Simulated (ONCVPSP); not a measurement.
## How hard is this Cu ONCV potential?

```
Element                 : Cu (Z = 29)
Generator               : ONCVPSP 4.0.1
Type                    : optimised norm-conserving Vanderbilt (ONCV)
Functional              : PBEsol
Relativity              : scalar-relativistic
Frozen core             : [Ne]
Valence charge          : 19
Reference configuration : 3s2 3p6 3d10 4s1
Partial waves           : 3s+4s: rc 1.30 bohr, ncon 4, nbas 7, qcut 11.2 1/bohr, 2 projectors; 3p: rc 1.20 bohr, ncon 5, nbas 9, qcut 12.1 1/bohr, 2 projectors, debl 2.1 Ha; 3d: rc 1.05 bohr, ncon 4, nbas 8, qcut 17.4 1/bohr, 1 projector
Local potential         : polynomial inside 0.80 bohr (lpopt 5, dvloc0 3 Ha)
Core correction         : none
```

In the p channel the program set the typed energies aside and used -2.646, 0.250 Ha.

For each optimised wave give the share of its norm inside rc, the residual kinetic energy above qcut (Ha) and the cutoffs (Ha) for errors of 10, 1, 0.1 and 0.01 mHa per electron.

| wave | norm inside rc | residual KE | 10 mHa | 1 mHa | 0.1 mHa | 0.01 mHa |
| --- | --- | --- | --- | --- | --- | --- |
| 3s | 0.969 | 9.2e-08 | 18.8 | 34.5 | 43.2 | 50.1 |
| 4s | 0.042 | 5.7e-08 | 8.9 | 28.0 | 40.3 | 49.0 |
| 3p | 0.914 | 8.9e-08 | 36.3 | 46.1 | 54.8 | 61.6 |
| p projector 2 | 0.040 | 2.5e-08 | 25.8 | 37.0 | 46.7 | 55.1 |
| 3d | 0.627 | 1.2e-05 | 83.8 | 101.0 | 116.2 | 213.0 |

The occupied waves need 101 Ha and 116 Ha for 1 and 0.1 mHa. 1 of 4 tests not solved or not reliable.

Timing: the ONCVPSP run behind this took 3.2 s on one thread (processor not recorded).
